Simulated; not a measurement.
Gd2+, 62 electrons, occupied as [Xe] 4f7 5d1.

Method: non-relativistic Kohn-Sham, PBEsol, spin-polarised, spherical densities, point nucleus; open shells are filled with parallel spins first (spin-orbit coupling, left out, can overturn this in heavy ions); relativity is left out, which matters for an element this heavy; computed with a radial shooting solver on a logarithmic mesh with Libxc functionals.

Energy parts (hartree):
part                       energy
total                 -10819.5111
kinetic                10815.9975
electron-nucleus      -25644.7237
Hartree                 4244.7468
exchange-correlation    -235.5317

Orbitals (lengths in bohr, moments of r in powers of bohr):
| orbital | occ. | eigenvalue (hartree) | <r> |
|---|---|---|---|
| 1s up | 1 | -1729.920 | 0.02371 |
| 1s down | 1 | -1729.920 | 0.02371 |
| 2s up | 1 | -275.9168 | 0.1009 |
| 2s down | 1 | -275.9111 | 0.1009 |
| 2p up | 3 | -262.5583 | 0.08560 |
| 2p down | 3 | -262.5548 | 0.08560 |
| 3s up | 1 | -61.29885 | 0.2608 |
| 3s down | 1 | -61.17489 | 0.2605 |
| 3p up | 3 | -55.34537 | 0.2505 |
| 3p down | 3 | -55.23219 | 0.2502 |
| 3d up | 5 | -44.23766 | 0.2224 |
| 3d down | 5 | -44.15491 | 0.2220 |
| 4s up | 1 | -12.57056 | 0.5877 |
| 4s down | 1 | -12.33961 | 0.5879 |
| 4p up | 3 | -10.24481 | 0.6014 |
| 4p down | 3 | -10.01469 | 0.6018 |
| 4d up | 5 | -6.09719 | 0.6360 |
| 4d down | 5 | -5.86890 | 0.6374 |
| 4f up | 7 | -1.04282 | 0.8133 |
| 4f down | 0 | -0.83353 | 0.8470 |
| 5s up | 1 | -2.13374 | 1.412 |
| 5s down | 1 | -2.02215 | 1.434 |
| 5p up | 3 | -1.49558 | 1.579 |
| 5p down | 3 | -1.40158 | 1.610 |
| 5d up | 1 | -0.59601 | 2.271 |
| 5d down | 0 | -0.53885 | 2.355 |

The highest occupied level is 5d up at -16.218 eV. The configuration is held as typed, so some empty levels lie below it. Spin moment in Bohr magnetons: 8. The density falls to 0.001 e/bohr^3 at r = 3.66 bohr.

Timing: the run behind this took 0.25 s of wall time on one thread (processor not recorded).
